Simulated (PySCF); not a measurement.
The dipole of `C=CPC1CCCC1` from its density and from atomic charges.

Coordinates (PBE0-D3(BJ)/def2-SVP, Å) and charges (e) from the PBE0/pcSseg-1 density (PySCF):

| atom | x | y | z | Mulliken | IAO | Hirshfeld | ESP-fitted |
| --- | --- | --- | --- | --- | --- | --- | --- |
| C1 | 3.683 | 0.415 | 0.652 | -0.1655 | -0.3023 | -0.1001 | -0.4859 |
| C2 | 2.665 | 0.406 | -0.214 | -0.4459 | -0.3337 | -0.0964 | +0.0910 |
| P3 | 1.523 | -0.976 | -0.536 | +0.3645 | +0.3538 | +0.1120 | -0.3623 |
| C4 | -0.075 | -0.272 | 0.116 | -0.5219 | -0.2744 | -0.0680 | +0.0164 |
| C5 | -1.206 | -1.299 | 0.156 | -0.1731 | -0.2546 | -0.0727 | +0.0284 |
| C6 | -2.463 | -0.437 | 0.314 | -0.2221 | -0.2592 | -0.0667 | -0.0698 |
| C7 | -2.152 | 0.882 | -0.428 | -0.2121 | -0.2632 | -0.0659 | -0.0502 |
| C8 | -0.654 | 0.822 | -0.788 | -0.1960 | -0.2589 | -0.0720 | -0.0091 |
| H9 | 3.876 | -0.428 | 1.324 | +0.1213 | +0.1426 | +0.0426 | +0.1964 |
| H10 | 4.370 | 1.264 | 0.717 | +0.1248 | +0.1489 | +0.0469 | +0.1707 |
| H11 | 2.525 | 1.274 | -0.871 | +0.1441 | +0.1498 | +0.0436 | +0.1047 |
| H12 | 1.877 | -1.760 | 0.605 | +0.0326 | -0.0360 | -0.0156 | +0.1413 |
| H13 | 0.090 | 0.135 | 1.129 | +0.1503 | +0.1299 | +0.0303 | +0.0348 |
| H14 | -1.232 | -1.847 | -0.803 | +0.1246 | +0.1274 | +0.0310 | +0.0332 |
| H15 | -1.089 | -2.046 | 0.956 | +0.1286 | +0.1342 | +0.0384 | +0.0096 |
| H16 | -2.639 | -0.238 | 1.383 | +0.1201 | +0.1303 | +0.0348 | +0.0276 |
| H17 | -3.365 | -0.939 | -0.065 | +0.1233 | +0.1356 | +0.0383 | +0.0204 |
| H18 | -2.770 | 1.002 | -1.331 | +0.1234 | +0.1349 | +0.0371 | +0.0216 |
| H19 | -2.369 | 1.750 | 0.212 | +0.1218 | +0.1334 | +0.0360 | +0.0236 |
| H20 | -0.527 | 0.519 | -1.842 | +0.1257 | +0.1273 | +0.0295 | +0.0443 |
| H21 | -0.144 | 1.789 | -0.668 | +0.1313 | +0.1342 | +0.0369 | +0.0133 |

Task: What dipole does each set of charges give (1 e·Å = 4.803 D), and what does the density give?

Result: The full density gives (-0.64, 0.74, 0.96) D, 1.37 D in size; dipole vectors point from the negative to the positive end.

| scheme | μx | μy | μz | size (D) | share of the full size (%) | angle to the full dipole (°) |
| --- | --- | --- | --- | --- | --- | --- |
| Mulliken | -0.72 | -1.14 | -0.40 | 1.41 | 103 | 114 |
| IAO | -0.56 | -0.61 | -0.67 | 1.06 | 78 | 121 |
| Hirshfeld | -0.31 | -0.17 | -0.22 | 0.42 | 31 | 104 |
| ESP-fitted | -0.68 | 0.72 | 0.92 | 1.36 | 99 | 3 |

Task: Which set comes closest?

Result: Length of the difference vector: ESP-fitted 0.07 D, Hirshfeld 1.53 D, IAO 2.12 D, Mulliken 2.33 D. Closest: ESP-fitted. 

Task: What is left for the Hirshfeld atoms' own dipoles?

Result: The shares of the density sum to the whole, so what Σ q r misses lies in dipoles about the nuclei. The atomic dipoles sum to (-0.64, 0.74, 0.96) − (-0.31, -0.17, -0.22) = (-0.33, 0.91, 1.18) D, 1.53 D in size.

Task: With the origin at the mean of the coordinates, (-0.004, 0.001, 0.001) Å, which are the largest single terms, by size, of the Mulliken dipole along the direction of the full one?

Result: P3 -2.82, C2 +2.50, H19 +1.28, C6 -1.20, C7 -1.19 D; all 21 atoms together -0.56 D. The single terms depend on the origin, their sum doesn't.

Task: Give the size of the full dipole in other units.

Result: 1.37 D = 0.540 au = 0.286 e·Å = 4.58 × 10⁻³⁰ C·m.

One conformer (not necessarily the lowest) at the PBE0-D3(BJ)/def2-SVP geometry, without solvent, vibrations or thermal averaging.

The PBE0/pcSseg-1 NMR shielding run behind this (21 atoms in its input) took 26 s on one thread of Intel Xeon 6975P-C, with a peak memory of 0.98 GiB. The host was shared with other jobs.
